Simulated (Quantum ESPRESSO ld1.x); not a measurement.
Results of a calculation; reference values are marked as such.
The mean radii <r> (bohr) of the occupied orbitals of an atom or ion are listed with their occupations. Code: ld1.x of Quantum ESPRESSO 7.5. Model: Dirac Kohn-Sham, PBE, spin-unpolarised, spherical densities, point nucleus.

orbital  occ.      <r>
1s1/2       2  0.01528
2s1/2       2  0.06355
2p1/2       2  0.05196
2p3/2       4  0.06126
3s1/2       2   0.1652
3p1/2       2   0.1559
3p3/2       4   0.1728
3d3/2       4   0.1498
3d5/2       6   0.1549
4s1/2       2   0.3630
4p1/2       2   0.3632
4p3/2       4   0.3983
4d3/2       4   0.4000
4d5/2       6   0.4110
4f5/2       6   0.4149
4f7/2       8   0.4208
5s1/2       2   0.7892
5p1/2       2   0.8347
5p3/2       4   0.9201
5d3/2       4    1.098
5d5/2       6    1.134
6s1/2       2    1.887
6p1/2       1    2.181
6p3/2       2    2.429

Name the element and its charge. Open shells, if any, are shared by 2j + 1.

Answer. Z = 85, astatine, charge +2: At2+ in [Hg] 6p3. The 1s radius gives Z: for a bare nucleus <r> = (2 gamma + 1)/(2Z) with gamma = sqrt(1 - (Z/c)^2), 0.01511 bohr for Z = 85, and screening makes it slightly larger (0.01528 here). The occupations add up to 83, and the charge is Z minus that.

Run time: the calculation behind this took 1.6 s (wall time) on one thread (processor not recorded).
